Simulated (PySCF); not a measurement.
**Telling isomers of C7H5F3 apart by NMR**

[PySCF 2.14: NMR shieldings at PBE0/pcSseg-1/GIAO; structure optimised with GFN2-xTB; one averaged value for each set of equivalent atoms; one computed conformer; no solvent model; non-relativistic Hamiltonian]

Referencing at the same level of theory: TMS for ¹H (σ = 31.72 ppm) and ¹³C (σ = 186.93 ppm). Splittings of carbon signals by F and P are missing where no couplings were computed. Where no couplings were computed, multiplicities follow the n + 1 count of equivalent neighbours, and m marks all less simple cases (inequivalent or close neighbours, rings, F or P nearby). Shifts are as computed. Against solution values, carbons near 30 ppm lie about +3 ppm off and those near 130 ppm about +5 ppm (rms about the fit 2.1 ppm; single classes can miss by 10 ppm). Of 1328 compounds with measured shifts, 309 miss one by over three times the rms of a fit or turn the order of signals round; such compounds aren't used in these exercises. Signals without a measured value on file couldn't be tested in this way; 1H shifts scatter by 0.2 ppm about their fit, and single ones miss by 0.5 ppm.

(1) Tabulate the signals of `FC(F)(F)c1ccccc1`, `FC(F)=C(F)C1=CC=CC1`, `FC1=C[C@@]2(C(F)F)C=C[C@@H]12`, `Fc1ccccc1C(F)F` and their relative energies.

(2) What is the quickest way to tell FC(F)=C(F)C1=CC=CC1 from FC1=C[C@@]2(C(F)F)C=C[C@@H]12?

(3) What is the quickest way to tell FC(F)(F)c1ccccc1 from FC1=C[C@@]2(C(F)F)C=C[C@@H]12?

(4) What is the quickest way to tell FC1=C[C@@]2(C(F)F)C=C[C@@H]12 from Fc1ccccc1C(F)F?

## Answers

(1) 
```json
{"SMILES": "FC(F)(F)c1ccccc1", "carbon types": "2×C 5×CH", "δC": "137.6, 137.3, 134.3, 133.9, 132.2", "δH": "8.07 (m, 2H), 7.85 (m, 1H), 7.83 (m, 2H)", "E rel. (kcal/mol)": "0.0"}
{"SMILES": "FC(F)=C(F)C1=CC=CC1", "carbon types": "3×C 3×CH 1×CH2", "δC": "168.5, 143.5, 140.7, 140.4, 138.8, 138.2, 44.6", "δH": "7.08 (m, 1H), 6.89 (m, 1H), 6.83 (m, 1H), 3.28 (m, 2H)", "E rel. (kcal/mol)": "56.3"}
{"SMILES": "FC1=C[C@@]2(C(F)F)C=C[C@@H]12", "carbon types": "2×C 5×CH", "δC": "178.7, 154.3, 153.9, 121.3, 115.4, 57.4, 52.3", "δH": "7.13 (m, 1H), 7.04 (m, 1H), 6.48 (m, 1H), 5.57 (m, 1H), 4.01 (m, 1H)", "E rel. (kcal/mol)": "87.0"}
{"SMILES": "Fc1ccccc1C(F)F", "carbon types": "2×C 5×CH", "δC": "169.9, 138.0, 135.5, 130.2, 130.1, 121.2, 115.2", "δH": "8.21 (m, 1H), 7.79 (m, 1H), 7.60 (m, 1H), 7.44 (m, 1H), 7.41 (m, 1H)", "E rel. (kcal/mol)": "12.3"}
```

Energies are electronic energies at PBE0/pcSseg-1 on these geometries, without zero-point or thermal terms, each for the one conformer computed, which needn't be the lowest.

(2) Both give the same number of carbon signals, but DEPT or the intensities differ. The first has an allylic sp3 CH2 at 44.6 ppm, the second an allylic sp3 CH at 57.4 ppm. Their most deshielded carbons lie at 168.5 and 178.7 ppm.

(3) Count the carbon signals: 5 against 7. The first has a CF3 carbon (C) at 133.9 ppm, the second an allylic sp3 CH at 57.4 ppm. Their most deshielded carbons lie at 137.6 and 178.7 ppm. In the proton spectra the most deshielded non-exchanging signals are 8.07 (m, 2H) and 7.13 (m, 1H).

(4) Both give the same number of carbon signals, with the same numbers of each carbon type, so the positions decide. The first has an allylic quaternary sp3 carbon (C) at 52.3 ppm, the second a substituted aromatic carbon (C) at 130.2 ppm. Their most deshielded carbons lie at 178.7 and 169.9 ppm. In the proton spectra the most deshielded non-exchanging signals are 7.13 (m, 1H) and 8.21 (m, 1H).

Run times: 4 timed runs behind this (PBE0/pcSseg-1 NMR shielding; inputs of 15 atoms) needed 27 to 35 s of wall time each, on one thread of various AMD EPYC and Arm Neoverse processors (where recorded). Some hosts were shared with other jobs, which can slow a run.
